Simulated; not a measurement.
Ionisation ladder of radon, from Rn to Rn21+. Each ion is in the ground configuration listed by NIST, and IE = E(next ion) - E(this ion). Calculated with a radial shooting solver on a logarithmic mesh with Libxc functionals: scalar-relativistic Kohn-Sham, r2SCAN, spin-polarised, spherical densities, finite nucleus; open shells are filled with parallel spins first (spin-orbit coupling, left out, can overturn this in heavy ions); meta-GGA in the generalised Kohn-Sham scheme; Fermi nuclear charge, rms radius 5.6915 fm.

species           configuration  E (hartree)  IE, Delta-SCF (eV)  IE, NIST (eV)       kind  error (eV)
Rn                         [Rn]  -23550.2104              11.867         10.749       exp.      +1.119
Rn+                    [Hg] 6p5  -23549.7743              19.875           19.0     theory      +0.885
Rn2+                   [Hg] 6p4  -23549.0439              28.131             29  semi-emp.      -1.269
Rn3+                   [Hg] 6p3  -23548.0101              41.034             37     theory      +4.134
Rn4+                   [Hg] 6p2  -23546.5021              50.888             53     theory      -2.012
Rn5+                   [Hg] 6p1  -23544.6320              60.686             64     theory      -3.314
Rn6+                       [Hg]  -23542.4019              90.772             88     theory      +2.772
Rn7+         [Xe] 4f14 5d10 6s1  -23539.0661              104.75            102     theory        +2.7
Rn8+             [Xe] 4f14 5d10  -23535.2166              157.33            154     theory        +3.3
Rn9+              [Xe] 4f14 5d9  -23529.4347              177.57            174     theory        +3.7
Rn10+             [Xe] 4f14 5d8  -23522.9091              198.26            195     theory        +3.3
Rn11+             [Xe] 4f14 5d7  -23515.6233              219.31            218     theory        +1.3
Rn12+             [Xe] 4f14 5d6  -23507.5637              240.51            240     theory        +0.5
Rn13+             [Xe] 4f14 5d5  -23498.7252              270.80            264     theory        +6.8
Rn14+             [Xe] 4f14 5d4  -23488.7733              293.72            293     theory        +0.7
Rn15+             [Xe] 4f14 5d3  -23477.9793              316.99            317     theory        0.0
Rn16+             [Xe] 4f14 5d2  -23466.3300              340.57            342     theory        -1.4
Rn17+             [Xe] 4f14 5d1  -23453.8143              364.24            367     theory        -2.8
Rn18+                 [Xe] 4f14  -23440.4285              487.84            488     theory        -0.2
Rn19+    [Kr] 4d10 4f14 5s2 5p5  -23422.5008              514.22            520     theory        -5.8
Rn20+    [Kr] 4d10 4f14 5s2 5p4  -23403.6034              540.25            550     theory        -9.7
Rn21+    [Kr] 4d10 4f14 5s2 5p3  -23383.7495              576.95            580     theory        -3.0

Reference values: NIST Atomic Spectra Database (exp. = measured, semi-emp. = semi-empirical, theory = theoretical value adopted there). Errors are taken from the NIST values before rounding. The ionisation energy per charge of the ion left behind rises most, in proportion, at Rn8+ ([Xe] 4f14 5d10), from 13.094 to 17.481 eV. Open shells are spherical and high-spin; term and fine-structure splittings are not resolved. Spin-orbit splitting is averaged out at the scalar-relativistic level.

Time and hardware: 23 timed runs behind this took 0.21 to 0.26 s of wall time each (median 0.23 s), on one thread (processor not recorded).
